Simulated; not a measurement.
`C=C[SiH](F)C#N` + H–F → `C=C[SiH](F)F` + `C#N` at 600 K and 1 bar (ligand exchange at the Si–C bond).

Isolated molecules relaxed with PBE0-D4/def2-TZVP; ΔE leaves out vibrations. CCSD(T)/CBS is the MP2 limit (def2-TZVPP, def2-QZVPP) plus CCSD(T) − MP2 in def2-TZVPP, frozen cores. This one scheme is used for every species. One conformer a species, not always the lowest.

```
         species  CCSD(T)/CBS energy (Eh)  H − E (kJ/mol)  S (J/(mol·K))
`C=C[SiH](F)C#N`               -560.17873           228.3          447.0
             H–F               -100.39570            42.3          194.0
  `C=C[SiH](F)F`               -567.29655           205.1          406.8
           `C#N`                -93.32098            64.3          228.4
```

H − E and S are ideal-gas, rigid-rotor, harmonic terms from PBE0-D4/def2-TZVP, for one conformer and one mirror image of each species. 1 Eh = 2625.50 kJ/mol, R = 8.31446 J/(mol·K).

Task: By hand: ΔE, ΔH, ΔS and ΔG.

Result: ΔE = (-567.29655) + (-93.32098) − (-560.17873) − (-100.39570) = -0.04310 Eh = -113.2 kJ/mol. Δ(H − E) = 205.1 + 64.3 − 228.3 − 42.3 = -1.2, so ΔH = -114.4 kJ/mol. ΔS = 406.8 + 228.4 − 447.0 − 194.0 = -5.8 J/(mol·K). ΔG = -114.4 − 600 × (-5.8)/1000 = -110.9 kJ/mol.

Task: By hand: the equilibrium constant, and the temperature at which ΔG would vanish if ΔH and ΔS stayed fixed.

Result: log₁₀ K = −ΔG/(RT ln 10) = 9.7. ΔG = 0 at ΔH/ΔS = 19724 K, far beyond where these terms or the molecules hold.

The number of gas molecules stays the same, so ΔS is small and ΔH decides. A doubt of 5 kJ/mol in ΔE shifts log₁₀ K by 0.4 here. Other conformers and mirror images would add mixing entropy, several J/(mol·K) or more a flexible species. These are equilibria of isolated gas molecules and say nothing of rates. Largest T1 diagnostic: 0.014 (customary marks: 0.02 for closed shells, 0.045 for open ones).

Wall times of runs on species here (2 to 10 atoms): PBE0-D4/def2-TZVPP single point (4 runs), 0.15 to 4.4 s each; PBE0-D4/def2-TZVP relaxation (4 runs), 0.76 to 66 s each; MP2/def2-QZVPP single point (2 runs), 23 to 32 s each; CCSD(T)/def2-TZVPP single point (4 runs), 0.25 s to 3.7 min each. They ran on 2 to 4 threads of Arm Neoverse V2 (where recorded). Some hosts were shared, so the times are rough. The program was a development build.
